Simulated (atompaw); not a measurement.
**Logarithmic derivatives: Rb, PAW (atompaw)**

```json
{
  "Element": "rubidium",
  "Generator": "atompaw 4.2.0.5",
  "Type": "PAW",
  "Functional": "PBE",
  "Relativity": "scalar-relativistic",
  "Frozen core": "[Ar] 3d10",
  "Valence charge": "9",
  "Reference configuration": "4s2 4p6 5s1 5p0",
  "Partial waves": "4s (bound); 5s (bound); 4p (bound); 5p (bound, empty); 4d channel at -0.05 Ry",
  "Local potential": "bessel scheme, radius 2.35 bohr",
  "Core correction": "smooth core density matched at 1.80 bohr",
  "Augmentation charge": "sinc compensation charge, radius 2.30 bohr; PAW radius 3.00 bohr; waves and projectors: bloechl"
}
```

The phase is arctan(r·u′/u) with u = r·R(r), unwrapped; energies in Ry, scanned from -4 to 5 Ry. A pole is an energy at which the radial function vanishes at the test radius. The pseudo phase is shifted by a multiple of π to meet the all-electron one at the reference energy, and phase errors are pseudo minus all-electron; the curves can meet again beyond the range given. Levels narrower than the energy grid can be missing from the lists of poles.

```
channel  radius (bohr)  reference energy (Ry)  poles, all-electron  poles, pseudo  unbroken range about the reference energy with phases within 0.05 rad  phase error 1 Ry above the reference energy (rad)
      s           3.02                  -0.16          -2.27, 2.78    -2.27, 2.67                                                              below 4.1                                             -0.006
      p           3.02                  -0.06          -0.97, 3.80    -0.97, 3.80                                                        the whole range                                             +0.000
      d           3.02                  -0.05                 1.02           1.07                                                              below 1.9                                             +0.015
```

Phases in the p channel:

| E (Ry) | all-electron | pseudo |
| --- | --- | --- |
| -4.00 | 1.392 | 1.392 |
| -3.52 | 1.377 | 1.377 |
| -3.04 | 1.356 | 1.356 |
| -2.56 | 1.326 | 1.326 |
| -2.08 | 1.270 | 1.270 |
| -1.60 | 1.087 | 1.087 |
| -1.12 | -1.375 | -1.375 |
| -0.64 | -1.725 | -1.725 |
| -0.16 | -1.841 | -1.841 |
| 0.32 | -1.982 | -1.982 |
| 0.80 | -2.295 | -2.294 |
| 1.28 | -3.287 | -3.286 |
| 1.76 | -4.193 | -4.192 |
| 2.24 | -4.469 | -4.468 |
| 2.72 | -4.587 | -4.586 |
| 3.20 | -4.654 | -4.654 |
| 3.68 | -4.702 | -4.702 |
| 4.16 | -4.741 | -4.741 |
| 4.64 | -4.778 | -4.778 |

Time and hardware: the atompaw run behind this took 6.5 s of wall time on one thread (processor not recorded).
